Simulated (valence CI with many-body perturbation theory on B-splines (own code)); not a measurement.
## Ac¹⁶⁺: E2, M1 decay

Method: valence CI with perturbative core correlation (CI+MBPT): five valence electrons over a frozen Dirac-Fock core [Xe] 4f14, radial functions for each j: 7 s, 7 p, 8 d, 6 f, 4 g, 1 h, with the one-electron correlation potential Σ1 (screened to all orders), the two-electron term Σ2, the three-electron term Σ3, Breit, model QED; selected single and double excitations, second order for the rest, scaled by the run's own slope (own B-spline code, finite nucleus).

No measured levels were compared; by estimate terms of the open shell hold to 2 to 4 % of their energy, and close levels can change places. Among the levels kept, up to 800 cm⁻¹ of a level comes from second order outside the variational space, and about a tenth of that is noise between levels of different J, which matters for small intervals. Excitations out of the core, of the other parity, are not computed and may begin above about 67.5 eV (a cautious bound); beyond it only levels of the ground parity were kept, without lifetimes.

Lines 51 to 100 of 120 in falling wavelength, among levels below 544560 cm⁻¹, chosen from the decays that carry over 1 % of a level's rate. Wavelengths and rates use the calculated energies, so an error of 2000 cm⁻¹ moves a line at 1645 Å by 3.3 % and its rate by three times that or more. Electric multipoles are in the length gauge, E1 and E2 with the static RPA response of the core. Weak lines are less certain than strong ones. Lines between different terms over intervals too small for the method are left out, as are lines whose strength nearly cancels.

Levels are named by their leading jj configuration (3d3/2^4 stands for four electrons in 3d with j = 3/2), which in mixed levels can hold well under half, so a name can repeat and another be missing. Letters in brackets count levels of one name in rising energy.

```tsv
λ vac (Å)	Upper	Lower	Type	A (s⁻¹)	Branch %
1645	(5d3/2^2 5d5/2^3) J=5/2 [a]	(5d3/2^3 5d5/2^2) J=5/2 [a]	M1	6.75e+03	88.5
1643	(5d3/2^2 5d5/2^3) J=3/2 [c]	(5d3/2^2 5d5/2^3) J=3/2 [a]	M1	2.53e+02	8.7
1639	(5d3/2^3 5d5/2^2) J=3/2 [b]	(5d3/2^3 5d5/2^2) J=5/2 [a]	M1	1.60e+02	17.3
1606	(5d3/2^3 5d5/2^2) J=3/2 [a]	(5d3/2^4 5d5/2) J=5/2	M1	4.30e+03	99.9
1606	(5d3/2^2 5d5/2^3) J=5/2 [d]	(5d3/2^2 5d5/2^3) J=5/2 [b]	M1	6.92e+02	12.0
1593	(5d3/2^2 5d5/2^3) J=3/2 [a]	(5d3/2^3 5d5/2^2) J=3/2 [a]	M1	3.65e+03	43.7
1556	(5d3/2^2 5d5/2^3) J=5/2 [d]	(5d3/2^2 5d5/2^3) J=3/2 [a]	M1	1.22e+02	2.1
1544	(5d3/2^2 5d5/2^3) J=5/2 [b]	(5d3/2^3 5d5/2^2) J=3/2 [a]	M1	6.05e+02	14.0
1538	(5d3/2^2 5d5/2^3) J=3/2 [c]	(5d3/2^2 5d5/2^3) J=1/2 [a]	M1	2.78e+02	9.5
1510	(5d3/2^2 5d5/2^3) J=7/2 [b]	(5d3/2^3 5d5/2^2) J=5/2 [b]	M1	6.97e+01	4.5
1500	(5d3/2^2 5d5/2^3) J=5/2 [b]	(5d3/2^3 5d5/2^2) J=7/2 [a]	M1	1.22e+03	28.4
1490	(5d3/2^2 5d5/2^3) J=9/2 [b]	(5d3/2^3 5d5/2^2) J=9/2	M1	3.33e+03	55.4
1475	(5d3/2 5d5/2^4) J=7/2 [a]	(5d3/2^2 5d5/2^3) J=9/2 [a]	M1	3.30e+03	34.5
1471	(5d3/2^2 5d5/2^3) J=5/2 [c]	(5d3/2^3 5d5/2^2) J=5/2 [b]	M1	7.49e+01	1.3
1465	(5d3/2^2 5d5/2^3) J=3/2 [b]	(5d3/2^3 5d5/2^2) J=1/2	M1	4.61e+02	18.8
1441	(5d3/2^2 5d5/2^3) J=7/2 [b]	(5d3/2^3 5d5/2^2) J=9/2	M1	8.53e+02	54.5
1429	(5d3/2^2 5d5/2^3) J=7/2 [c]	(5d3/2^3 5d5/2^2) J=7/2 [b]	M1	1.29e+03	36.6
1428	(5d3/2^3 5d5/2^2) J=9/2	(5d3/2^4 5d5/2) J=5/2	E2	1.70e+00	11.2
1422	(5d3/2 5d5/2^4) J=5/2 [a]	(5d3/2^2 5d5/2^3) J=5/2 [a]	M1	9.05e+03	65.2
1403	(5d3/2^2 5d5/2^3) J=7/2 [a]	(5d3/2^3 5d5/2^2) J=5/2 [a]	M1	8.06e+02	21.5
1398	(5d3/2^2 5d5/2^3) J=3/2 [b]	(5d3/2^3 5d5/2^2) J=5/2 [b]	M1	7.09e+02	29.0
1380	(5d3/2^2 5d5/2^3) J=9/2 [b]	(5d3/2^3 5d5/2^2) J=11/2	M1	1.12e+03	18.6
1366	(5d3/2^3 5d5/2^2) J=5/2 [b]	(5d3/2^4 5d5/2) J=5/2	M1	3.69e+01	6.7
1366	(5d3/2^3 5d5/2^2) J=5/2 [b]	(5d3/2^4 5d5/2) J=5/2	E2	1.11e+01	2.0
1362	(5d3/2 5d5/2^4) J=7/2 [a]	(5d3/2^2 5d5/2^3) J=7/2 [a]	M1	2.90e+03	30.4
1342	(5d3/2^2 5d5/2^3) J=1/2 [b]	(5d3/2^3 5d5/2^2) J=1/2	M1	1.72e+03	33.8
1307	(5d3/2^3 5d5/2^2) J=1/2	(5d3/2^4 5d5/2) J=5/2	E2	4.06e+00	4.5
1302	(5d3/2^2 5d5/2^3) J=9/2 [b]	(5d3/2^3 5d5/2^2) J=7/2 [a]	M1	1.07e+03	17.8
1300	(5d3/2^2 5d5/2^3) J=5/2 [d]	(5d3/2^2 5d5/2^3) J=7/2 [a]	M1	1.23e+02	2.1
1267	(5d3/2^2 5d5/2^3) J=7/2 [c]	(5d3/2^3 5d5/2^2) J=5/2 [b]	M1	6.74e+02	19.2
1267	(5d3/2^2 5d5/2^3) J=5/2 [c]	(5d3/2^3 5d5/2^2) J=3/2 [a]	M1	9.09e+02	15.9
1264	(5d3/2^2 5d5/2^3) J=7/2 [b]	(5d3/2^3 5d5/2^2) J=7/2 [a]	M1	5.46e+01	3.5
1237	(5d3/2^2 5d5/2^3) J=5/2 [c]	(5d3/2^3 5d5/2^2) J=7/2 [a]	M1	2.41e+03	42.2
1220	(5d3/2^2 5d5/2^3) J=9/2 [c]	(5d3/2^3 5d5/2^2) J=7/2 [b]	M1	1.35e+03	64.3
1218	(5d3/2^2 5d5/2^3) J=7/2 [c]	(5d3/2^3 5d5/2^2) J=9/2	M1	1.39e+03	39.6
1217	(5d3/2^3 5d5/2^2) J=7/2 [b]	(5d3/2^4 5d5/2) J=5/2	M1	1.16e+02	76.3
1212	(5d3/2^2 5d5/2^3) J=3/2 [b]	(5d3/2^3 5d5/2^2) J=3/2 [a]	M1	8.96e+02	36.6
1193	(5d3/2^2 5d5/2^3) J=3/2 [c]	(5d3/2^3 5d5/2^2) J=3/2 [b]	M1	6.61e+02	22.6
1191	(5d3/2 5d5/2^4) J=7/2 [a]	(5d3/2^2 5d5/2^3) J=5/2 [a]	M1	3.83e+02	4.0
1191	(5d3/2^2 5d5/2^3) J=3/2 [a]	(5d3/2^3 5d5/2^2) J=5/2 [a]	M1	2.88e+03	34.5
1190	(5d3/2^2 5d5/2^3) J=3/2 [c]	(5d3/2^2 5d5/2^3) J=5/2 [a]	M1	1.91e+02	6.5
1146	(5d3/2^2 5d5/2^3) J=5/2 [d]	(5d3/2^3 5d5/2^2) J=3/2 [b]	M1	1.21e+03	20.9
1143	(5d3/2^2 5d5/2^3) J=5/2 [d]	(5d3/2^2 5d5/2^3) J=5/2 [a]	M1	1.02e+03	17.7
1126	(5d3/2^2 5d5/2^3) J=1/2 [b]	(5d3/2^3 5d5/2^2) J=3/2 [a]	M1	3.13e+03	61.6
1016	(5d3/2^2 5d5/2^3) J=7/2 [b]	(5d3/2^3 5d5/2^2) J=5/2 [a]	M1	2.34e+01	1.5
1011	(5d3/2 5d5/2^4) J=5/2 [a]	(5d3/2^3 5d5/2^2) J=5/2 [b]	M1	9.16e+02	6.6
1005	(5d3/2^2 5d5/2^3) J=9/2 [c]	(5d3/2^3 5d5/2^2) J=11/2	M1	3.97e+02	18.9
998.5	(5d3/2^2 5d5/2^3) J=5/2 [c]	(5d3/2^3 5d5/2^2) J=5/2 [a]	M1	7.75e+01	1.4
982.2	(5d3/2^2 5d5/2^3) J=5/2 [a]	(5d3/2^4 5d5/2) J=5/2	M1	2.50e+02	3.3
980.0	(5d3/2^3 5d5/2^2) J=3/2 [b]	(5d3/2^4 5d5/2) J=5/2	M1	5.02e+02	54.5
```

The run behind this took 25 min of wall time on one thread of Intel Xeon at 2.3 GHz. The host was shared, so the time is rough.
